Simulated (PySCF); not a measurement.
## Substituent chemical shifts

Parent skeleton `[CH3:1][CH2:2][CH:3]([F:4])[SiH2:5][F:6]`; one hydrogen on atom 3 is replaced by X. Hydrogens on one atom are averaged.

[PySCF: coordinates at the GFN2-xTB level; PBE0/pcSseg-1 with gauge-including orbitals; no solvent; one conformer; fast rotation and ring inversion assumed for equivalent nuclei; non-relativistic]

Scale: 13C (σref 186.93) and 29Si (σref 349.16) and 1H (σref 31.72) against TMS; 19F (σref 170.95) against CFCl3 (reference shieldings calculated alike).

**Question.** Give δ (ppm) for X = CH2SiH3, CCl3, COOCH3, CN, CH2Cl, nPr.

**Answer.** 
| X | SMILES | C1 | C2 | C3 | F4 | Si5 | F6 | H(C1) | H(C2) | H(Si5) |
| --- | --- | --- | --- | --- | --- | --- | --- | --- | --- | --- |
| CH2SiH3 | CC[C@](F)(C[SiH3])[SiH2]F | 10.7 | 41.3 | 98.8 | -193.0 | 0.8 | -221.6 | 1.03 | 1.97 | 5.09 |
| CCl3 | CC[C@@](F)([SiH2]F)C(Cl)(Cl)Cl | 11.3 | 32.0 | 105.3 | -191.1 | 1.5 | -218.4 | 1.38 | 2.45 | 5.37 |
| COOCH3 | CC[C@](F)([SiH2]F)C(=O)OC | 9.7 | 31.7 | 101.3 | -228.9 | 6.9 | -231.0 | 1.09 | 2.24 | 5.16 |
| CN | CC[C@@](F)(C#N)[SiH2]F | 11.5 | 33.6 | 89.0 | -208.0 | 3.3 | -230.0 | 1.22 | 2.45 | 5.25 |
| CH2Cl | CC[C@](F)(CCl)[SiH2]F | 7.3 | 33.7 | 100.1 | -229.1 | -1.4 | -233.4 | 1.07 | 1.88 | 5.18 |
| nPr | CCC[C@@](F)(CC)[SiH2]F | 10.3 | 38.0 | 99.9 | -209.0 | 3.3 | -225.4 | 1.01 | 1.94 | 5.10 |

**Question.** Which position responds most, and to which substituents?

**Answer.** F4: from -229.1 ppm with CH2Cl to -191.1 ppm with CCl3.

Unscaled 19F shifts against computed CFCl3 carry errors that often reach 10 to 50 ppm.

Cost: 6 timed runs behind this (PBE0/pcSseg-1 NMR shielding; inputs of 15 to 23 atoms) needed 26 to 51 s of wall time each (median 47 s), on one thread of Arm Neoverse V1. The hosts were shared with other jobs.
